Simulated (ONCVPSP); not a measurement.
**zinc (Zn): ONCV pseudisation with PBE, scalar-relativistic reference atom.**

ONCVPSP 4.0.1 was run on this input:

```
# ATOM AND REFERENCE CONFIGURATION
# atsym  z   nc   nv     iexc    psfile
  Zn 30.00    3    5        4      upf
#
#   n    l    f
    1    0    2.00
    2    0    2.00
    2    1    6.00
    3    0    2.00
    3    1    6.00
    3    2   10.00
    4    0    1.00
    4    1    1.00
#
# PSEUDOPOTENTIAL AND OPTIMIZATION
# lmax
    2
#
#   l,   rc,      ep,       ncon, nbas, qcut
    0    0.90    0.00    4    7   11.00
    1    1.25    0.00    4    8   10.60
    2    1.50    0.00    3    7   12.00
#
# LOCAL POTENTIAL
# lloc, lpopt,  rc(5),   dvloc0
    4    1    0.75    0.00
#
# VANDERBILT-KLEINMAN-BYLANDER PROJECTORs
# l, nproj, debl
    0    2    3.40
    1    2    1.30
    2    2    2.90
#
# MODEL CORE CHARGE
# icmod, fcfact, rcfact
    3    5.00    1.20
#
# LOG DERIVATIVE ANALYSIS
# epsh1, epsh2, depsh
   -6.00    5.00    0.04
#
# OUTPUT GRID
# rlmax, drl
    6.00    0.01
#
# TEST CONFIGURATIONS
# ncnf
    4
# nvcnf
#   n    l    f
    5
    3    0    2.00
    3    1    6.00
    3    2   10.00
    4    0    2.00
    4    1    0.00
#
    5
    3    0    2.00
    3    1    6.00
    3    2   10.00
    4    0    1.00
    4    1    0.00
#
    5
    3    0    2.00
    3    1    6.00
    3    2   10.00
    4    0    0.00
    4    1    0.00
#
    5
    3    0    2.00
    3    1    6.00
    3    2    9.00
    4    0    0.00
    4    1    0.00
#
```

Command:

```bash
oncvpsp.x < Zn.dat > Zn.out
```

The program printed (shortened: citation, most of the input echo, consistency checks and plot data are left out):

```
ONCVPSP  (Optimized Norm-Conservinng Vanderbilt PSeudopotential)
scalar-relativistic version 4.0.1

#   n    l    f        energy (Ha)
    1    0    2.00    -3.5014717E+02
    2    0    2.00    -4.2646294E+01
    2    1    6.00    -3.6976010E+01
    3    0    2.00    -4.8317274E+00
    3    1    6.00    -3.1477520E+00
    3    2   10.00    -4.5364362E-01
    4    0    1.00    -2.7200652E-01
    4    1    1.00    -7.7203441E-02

Reference configufation results
  iterations    35
  all-electron total energy (Ha)   -1.79583182D+03

Begin loop to  construct optimized pseudo wave functions
and semi-local pseudopoentials for all angular momenta

Calculating optimized projector #   1

 for l=   0

    Fraction of norm inside rc  0.821562
    Optimizing pswf for qcut=  11.00 a_B^-1,  ecut=  60.52 Ha
    Residual kinetic energy error=  5.32D-04 Ha

    Energy error per electron        Cutoff
         Ha          eV             Ha
         0.01000     0.27211       45.08
         0.00100     0.02721       57.11
         0.00010     0.00272      135.76
         0.00001     0.00027      171.11

Calculating optimized projector #   2

 for l=   0

    Fraction of norm inside rc  0.027614
    Optimizing pswf for qcut=  11.00 a_B^-1,  ecut=  60.52 Ha
    Residual kinetic energy error=  9.96D-05 Ha

    Energy error per electron        Cutoff
         Ha          eV             Ha
         0.01000     0.27211       31.23
         0.00100     0.02721       48.12
         0.00010     0.00272       60.50
         0.00001     0.00027      109.12

Calculating optimized projector #   1

 for l=   1

    Fraction of norm inside rc  0.948133
    Optimizing pswf for qcut=  10.59 a_B^-1,  ecut=  56.07 Ha
    Residual kinetic energy error=  6.32D-06 Ha

    Energy error per electron        Cutoff
         Ha          eV             Ha
         0.01000     0.27211       35.28
         0.00100     0.02721       43.11
         0.00010     0.00272       49.36
         0.00001     0.00027       54.69

Calculating optimized projector #   2

 for l=   1

    Fraction of norm inside rc  0.016347
    Optimizing pswf for qcut=  10.59 a_B^-1,  ecut=  56.07 Ha
    Residual kinetic energy error=  5.56D-07 Ha

    Energy error per electron        Cutoff
         Ha          eV             Ha
         0.01000     0.27211       21.51
         0.00100     0.02721       32.52
         0.00010     0.00272       41.56
         0.00001     0.00027       48.75

   Wellstate for l =  2  n =  5
     eigenvalue =   2.4464
     asymptotic potential =   2.9464
     half-point radius =  3.1191

Calculating optimized projector #   1

 for l=   2

    Fraction of norm inside rc  0.880183
    Optimizing pswf for qcut=  12.00 a_B^-1,  ecut=  72.06 Ha
    Residual kinetic energy error=  2.09D-07 Ha

    Energy error per electron        Cutoff
         Ha          eV             Ha
         0.01000     0.27211       44.38
         0.00100     0.02721       52.33
         0.00010     0.00272       58.81
         0.00001     0.00027       63.89

Calculating optimized projector #   2

 for l=   2

    Fraction of norm inside rc  0.130298
    Optimizing pswf for qcut=  12.00 a_B^-1,  ecut=  72.06 Ha
    Residual kinetic energy error=  4.51D-07 Ha

    Energy error per electron        Cutoff
         Ha          eV             Ha
         0.01000     0.27211       43.66
         0.00100     0.02721       52.85
         0.00010     0.00272       60.06
         0.00001     0.00027       65.50

Construct Vanderbilt / Kleinmman-Bylander projectors

B matrix Hermiticity error, ll=   0
   1   2    6.1885E-04

  Orthonormal projector coefficients  2.2340E+01  3.3861E+00

B matrix Hermiticity error, ll=   1
   1   2    2.1788E-04

  Orthonormal projector coefficients  4.7638E+00 -6.3358E-01

B matrix Hermiticity error, ll=   2
   1   2   -3.1379E-04

  Orthonormal projector coefficients -6.3535E+00 -2.7124E+00

Model core correction analysis
  based on d2Exc/dn_idn_j

d2excae - all-electron derivatives

   -4.415994D-02   -4.102289D-02   -3.024267D-02   -2.011661D-03
   -6.988132D-04
   -4.102305D-02   -3.950728D-02   -2.986762D-02   -2.405285D-03
   -7.986731D-04
   -3.024301D-02   -2.986782D-02   -2.778299D-02   -6.735490D-03
   -2.557463D-03
   -2.011447D-03   -2.404878D-03   -6.734250D-03   -3.477902D-02
   -2.528900D-02
   -6.987942D-04   -7.985987D-04   -2.556288D-03   -2.528083D-02
   -3.070239D-02

d2excps - pseudofunction derivatives with no core correction

   -4.794935D-02   -4.372834D-02   -3.032181D-02   -2.484326D-03
   -8.512659D-04
   -4.372895D-02   -4.142031D-02   -3.046726D-02   -2.716074D-03
   -9.039333D-04
   -3.032208D-02   -3.046739D-02   -2.848254D-02   -6.539253D-03
   -2.502306D-03
   -2.484005D-03   -2.715696D-03   -6.538012D-03   -3.475856D-02
   -2.528660D-02
   -8.512714D-04   -9.038681D-04   -2.501130D-03   -2.527842D-02
   -3.070261D-02

rms 2nd derivative error    1.177688E-03

rmatch, rhocmatch    0.3528   66.3297

Teter function model core charge with specified parameters

d2excps - pseudofunction derivatives with core correction

   -4.301647D-02   -4.113077D-02   -3.013810D-02   -2.143490D-03
   -7.731744D-04
   -4.113085D-02   -3.978170D-02   -3.030408D-02   -2.537749D-03
   -8.552657D-04
   -3.013829D-02   -3.030421D-02   -2.844903D-02   -6.526752D-03
   -2.497606D-03
   -2.143289D-03   -2.537357D-03   -6.525510D-03   -3.473505D-02
   -2.528124D-02
   -7.731584D-04   -8.551959D-04   -2.496430D-03   -2.527306D-02
   -3.070117D-02

rms 2nd derivative error    3.121670E-04

Pseudoatom total energy -217.730008

Diagnostic tests using Vanderbilt-Kleinman-Bylander pseudopotentials
  1 or more projectors used as specified by nproj input data

   l    rcore       rmatch      e in        delta e   norm test  slope test

   0   0.9023388   0.9297357  -4.8317274  -0.0000209   1.0002505   1.0002735
   0   0.9023388   0.9297357  -0.2720065   0.0000152   1.0001396   1.0001113

   1   1.2538875   1.2919582  -3.1477520  -0.0000203   1.0002190   1.0002134
   1   1.2538875   1.2919582  -0.0772034   0.0000032   1.0000479   1.0000535

   2   1.5003687   1.5459231  -0.4536436  -0.0000031   1.0001321   1.0001431
   2   1.5003687   1.5459231   2.4463564   0.0000124   1.0001611   1.0001611

 Testing for bound ghosts
   n   l    E NL Schr. Eq   E Basis Diag.   E Cutoff

   1   0       -4.831748       -4.831624    231.93
   2   0       -0.271991        0.287543    231.93

   2   1       -3.147772       -3.147768    193.54
   3   1       -0.077200        0.186810    193.54

   3   2       -0.453647       -0.452969    114.95

 Testing for highly-localized positive-energy ghosts
       l    <radius>/rc     E Basis Diag.   E Cutoff

Test configuration 0

   n   l     f        eae           eps        diff
   1   0  2.0000 -350.14717402
   2   0  2.0000  -42.64629352
   2   1  6.0000  -36.97601048
   3   0  2.0000   -4.83172740   -4.83174831   -2.09D-05
   3   1  6.0000   -3.14775197   -3.14777231   -2.03D-05
   3   2 10.0000   -0.45364362   -0.45364673   -3.11D-06
   4   0  1.0000   -0.27200652   -0.27199130    1.52D-05
   4   1  1.0000   -0.07720344   -0.07720022    3.22D-06

    Total energies and differences
      AE_ref= -1.79583182D+03  AE_tst= -1.79583182D+03  dif=  0.00D+00
      PS_ref= -2.17730008D+02  PS_tst= -2.17730008D+02  dif=  4.46D-11
      PSP excitation error= -4.46D-11

Test configuration 1

   n   l     f        eae           eps        diff
   1   0  2.0000 -350.06445616
   2   0  2.0000  -42.56792348
   2   1  6.0000  -36.89736575
   3   0  2.0000   -4.74920109   -4.74911387    8.72D-05
   3   1  6.0000   -3.06498485   -3.06499012   -5.26D-06
   3   2 10.0000   -0.37265387   -0.37219010    4.64D-04
   4   0  2.0000   -0.21971926   -0.21978526   -6.60D-05

    Total energies and differences
      AE_ref= -1.79583182D+03  AE_tst= -1.79601874D+03  dif= -1.87D-01
      PS_ref= -2.17730008D+02  PS_tst= -2.17916974D+02  dif= -1.87D-01
      PSP excitation error=  3.73D-05

Test configuration 2

   n   l     f        eae           eps        diff
   1   0  2.0000 -350.42135238
   2   0  2.0000  -42.91734076
   2   1  6.0000  -37.24740084
   3   0  2.0000   -5.10449800   -5.10459876   -1.01D-04
   3   1  6.0000   -3.42081080   -3.42085337   -4.26D-05
   3   2 10.0000   -0.72618666   -0.72644189   -2.55D-04
   4   0  1.0000   -0.51441851   -0.51432757    9.09D-05

    Total energies and differences
      AE_ref= -1.79583182D+03  AE_tst= -1.79565534D+03  dif=  1.76D-01
      PS_ref= -2.17730008D+02  PS_tst= -2.17553534D+02  dif=  1.76D-01
      PSP excitation error= -2.01D-06

Test configuration 3

   n   l     f        eae           eps        diff
   1   0  2.0000 -350.83756540
   2   0  2.0000  -43.32207430
   2   1  6.0000  -37.65307431
   3   0  2.0000   -5.51656336   -5.51722397   -6.61D-04
   3   1  6.0000   -3.83325218   -3.83360033   -3.48D-04
   3   2 10.0000   -1.13393886   -1.13534355   -1.40D-03

    Total energies and differences
      AE_ref= -1.79583182D+03  AE_tst= -1.79497759D+03  dif=  8.54D-01
      PS_ref= -2.17730008D+02  PS_tst= -2.16875936D+02  dif=  8.54D-01
      PSP excitation error=  1.53D-04

Test configuration 4

psatom: WARNING lschvkbb convergence error n,l,iter=   3   1   3
ea(ii),et,emin,emax -7.720022E-02 -8.492024E-02 -8.492024E-02 -8.492024E-02
run_config: WARNING for fully non-local PS atom, stg. 1
 WARNING no output for configuration 5
```

The run took about 2.9 s on one core of a shared server CPU.
